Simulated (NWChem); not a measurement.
# AlNH6; SMILES of its parts N.[AlH3]

```xyz
8

Al     0.0000     0.0000    -0.8114
H      1.1200     1.1200    -1.0698
H      0.4099    -1.5299    -1.0698
H     -1.5299     0.4099    -1.0698
N      0.0000     0.0000     1.2784
H     -0.6726    -0.6726     1.6476
H     -0.2462     0.9188     1.6476
H      0.9188    -0.2462     1.6476
```
Atoms are numbered in this order, from 1.

The geometry was optimised at B3LYP/6-31G* (spherical d).

### Question
Give the principal values of the shielding tensors (ppm) of Al1, N5 from B3LYP/pcSseg-1, GIAO (NWChem), with their diamagnetic and paramagnetic parts as GIAO splits them.

### Answer
```json
[
 {"atom": "Al1", "σ11": "415.2", "σ22": "415.2", "σ33": "429.6", "isotropic": "420.0", "diamagnetic": "794.4", "paramagnetic": "-374.4"},
 {"atom": "N5", "σ11": "217.3", "σ22": "240.8", "σ33": "240.8", "isotropic": "232.9", "diamagnetic": "313.6", "paramagnetic": "-80.7"}
]
```
